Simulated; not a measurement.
Isolated molecules relaxed with PBE0-D4/def2-TZVP; ΔE leaves out vibrations. CBS: MP2 limit from def2 TZ/QZ plus the TZ coupled-cluster correction, frozen cores. This one scheme is used for every species. DFT in def2-TZVPP. Each species was taken in one conformer, which may not be the lowest.

`COC(=O)[SiH3]` + `C#CO` → `C#COC(=O)OC` + SiH₄  (substitution at a C–Si bond)

```tsv
level	ΔE (kJ/mol)
CAM-B3LYP-D4	3.8
B2PLYP	8.4
CAM-B3LYP	3.7
MP2/CBS(def2)	14.1
```

What does CCSD(T)/CBS give? (Estimate.)

The program gave: +13.1 kJ/mol. The listed levels differ from it by -9.3, -4.7, -9.4, 1.0 kJ/mol.

Largest T1 diagnostic among the species: 0.016.

At CCSD(T), def2-SVP lies −25.3 kJ/mol from the extrapolated value and def2-TZVPP −6.6 kJ/mol. In def2-TZVPP, CCSD(T) changes the Hartree–Fock value by +16.4 kJ/mol (the triples alone add +1.9 kJ/mol) and MP2 changes it by +17.4 kJ/mol. From BLYP to BHLYP (50 % exact exchange), in def2-TZVPP and without D4, ΔE moves by −12.9 kJ/mol.

CCSD(T)/CBS has its own doubt, a few kJ/mol and more with outer-core shells, so smaller differences from it don't rank the levels.

Wall-clock times of runs on species here (5 to 11 atoms): PBE0-D4/def2-TZVPP single point (4 runs), 0.45 to 1.8 s each; PBE0-D4/def2-TZVP vibrational analysis (4 runs), 9 s to 1.9 min each. They ran on 2 to 4 threads of various Arm Neoverse and Intel Xeon processors (where recorded). Some hosts were shared, and the program was a development build.
